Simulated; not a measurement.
Program: an electronic-structure code. Geometries: PBE0-D4/def2-TZVP. ΔE: electronic, gas phase. CBS: MP2 limit from def2 TZ/QZ plus the TZ coupled-cluster correction, frozen cores. This one scheme is used for every species. Functionals use def2-TZVPP. For Ge outer-core shells are correlated without core-valence functions, which leaves a few kJ/mol of doubt a bond. Scalar relativity is left out up to krypton.

`C[C](=S)[GeH3]` + SiH₄ → `[SiH3][C](=S)[GeH3]` + CH₄  (formal exchange of groups at a C–C bond)

Problem. Is it downhill or uphill in electronic energy at CCSD(T)/CBS, and by how much? (An estimate is asked.)

Solution. Computed: Downhill: ΔE = -23.4 kJ/mol.

Problem. What do these levels give: PBE-D4, ωB97M-V, HF/def2-TZVPP, CCSD(T)/def2-TZVPP, HF/def2-QZVPP, MP2/CBS(def2)? (Estimate.)

Solution. The calculation gave: PBE-D4 -20.3, ωB97M-V -19.9, HF/def2-TZVPP -12.2, CCSD(T)/def2-TZVPP -21.6, HF/def2-QZVPP -12.4, MP2/CBS(def2) -25.0 kJ/mol.

Largest T1 diagnostic among the species: 0.014.

In def2-TZVPP, CCSD(T) changes the Hartree–Fock value by −9.3 kJ/mol (the triples alone add −1.6 kJ/mol) and MP2 changes it by −10.9 kJ/mol. The D4 term adds −3.3 kJ/mol with B3LYP and −1.9 kJ/mol with PBE0; it sums over pairs of atoms, weighted by their polarisabilities, and B3LYP, whose exchange is more repulsive, gets the larger term.

B3LYP here is the variant with VWN-RPA as its local correlation; programs differ in this.

Wall-clock times of runs on species here (5 to 10 atoms): B97M-V/def2-TZVPP single point (2 runs), 1 to 2 s each on 2 threads; CCSD(T)/def2-TZVPP single point (4 runs), 0.55 s to 2.8 min each on 2 to 4 threads. They ran on Arm Neoverse V1 or Arm Neoverse V2 (where recorded). Some hosts were shared, and the program was a development build.
